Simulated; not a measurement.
Task: These are the eigenvalues of the occupied orbitals of an atom or ion with whole-number occupations (Ry). Method: scalar-relativistic Kohn-Sham, PBE, spin-polarised, spherical densities, finite nucleus; Fermi nuclear charge, rms radius of each element as measured or else 0.836 A^(1/3) + 0.57 fm; computed with a radial shooting solver on a logarithmic mesh with Libxc functionals.

orbital  eigenvalue
1s up     -6850.844
1s down   -6850.842
2s up     -1236.572
2s down   -1236.571
2p up     -1055.259
2p down   -1055.257
3s up     -300.1231
3s down   -300.1219
3p up     -248.4743
3p down   -248.4729
3d up     -197.2817
3d down   -197.2804
4s up     -69.79147
4s down   -69.78939
4p up     -52.86389
4p down   -52.86167
4d up     -33.72706
4d down   -33.72455
4f up     -12.72077
4f down   -12.71790
5s up     -12.61929
5s down   -12.61320
5p up      -7.80153
5p down    -7.79565
5d up      -2.44349
5d down    -2.42823
6s up      -1.27201
6s down    -1.19534
6p up      -0.44899
6p down    -0.36167

Which element is it, and in what charge state? The configuration may be excited. Open shells, if any, are filled with parallel spins first.

Result: Z = 84, polonium, charge 0: Po in [Hg] 6p4. The list shows which subshells hold electrons but not how many an open one holds; the 1s level, -3425.4 hartree, gives Z - s = 82.8 by -(Z - s)^2/2, which with screening and relativity narrows Z to a few neighbours, and the depths of the outer levels then fix element, charge and occupations together.

Time and hardware: the calculation behind this took 0.29 s of wall time on one thread (processor not recorded).
